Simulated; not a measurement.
The numbers below are computed, except where a source is named.
Valence configurations of the actinium ion Ac+ (all share [Rn]). Code: a radial shooting solver on a logarithmic mesh with Libxc functionals. Model: Dirac Kohn-Sham, PBE, spin-unpolarised, spherical densities, finite nucleus; open shells fill j = l - 1/2 first; Fermi nuclear charge, rms radius 5.6697 fm. Energies are relative to 7s2; eigenvalues in eV.

valence,E (eV),e(5f5/2),e(6d3/2),e(7p1/2),e(7s1/2)
7s2,0.000,-,-,-,-9.253
6d0.5 7s1.5,0.407,-,-8.062,-,-8.928
6d1 7s1,0.865,-,-7.640,-,-8.608
5f0.5 7s1.5,1.472,-5.179,-,-,-8.675
7s1.5 7p0.5,1.533,-,-,-6.427,-9.503
7s1 7p1,3.076,-,-,-6.651,-9.744
5f1 7s1,3.444,-3.845,-,-,-8.182
7p2,6.185,-,-,-7.068,-
5f2,8.251,-2.664,-,-,-

NIST lists [Rn] 7s2 as the ground configuration; this level of theory agrees among the configurations tried. The energies are those of spherical spin-averaged densities, not of single terms.

Run times: 9 timed runs behind this took 0.24 to 0.35 s of wall time each (median 0.26 s), on one thread (processor not recorded).
